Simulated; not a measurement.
Consider the substitution at a C–C bond: `C=CCN[SiH3]` + HI → `C=CI` + `CN[SiH3]`.

Program: an electronic-structure code. Geometries: PBE0-D4/def2-TZVP. ΔE: electronic, gas phase. CCSD(T)/CBS is the MP2 limit (def2-TZVPP, def2-QZVPP) plus CCSD(T) − MP2 in def2-TZVPP, frozen cores. DFT in def2-TZVPP. def2 core potentials past Kr. For I outer-core shells are correlated without core-valence functions, which leaves a few kJ/mol of doubt a bond. One conformer a species, not always the lowest.

CCSD(T)/CBS gives +4.3 kcal/mol.

(1) Another level gave +5.5 kcal/mol. Which?
A. ωB97M-V/def2-TZVPP
B. LDA (SPW92)/def2-TZVPP
C. BLYP/def2-TZVPP
D. revPBE-D4/def2-TZVPP

Largest T1 diagnostic among the species: 0.011.

Answers

(1) A. ωB97M-V 5.5, revPBE-D4 4.3, BLYP 2.7, LDA (SPW92) 6.8 kcal/mol.

From r2SCAN to r2SCAN0 (25 % exact exchange), in def2-TZVPP and without D4, ΔE moves by +0.9 kcal/mol. In def2-TZVPP, CCSD(T) changes the Hartree–Fock value by −1.2 kcal/mol (the triples alone add −0.5 kcal/mol) and MP2 changes it by −2.4 kcal/mol.

CCSD(T)/CBS has its own doubt, a few kJ/mol and more with outer-core shells, so smaller differences from it don't rank the levels.

Wall times of runs on species here (2 to 14 atoms): revPBE-D4/def2-TZVPP single point (4 runs), 0.3 to 3.7 s each; PBE0-D4/def2-TZVP vibrational analysis (4 runs), 3.6 s to 4.2 min each. They ran on 2 to 4 threads of Arm Neoverse V1 (where recorded). Some hosts were shared with other jobs. The program was a development build.
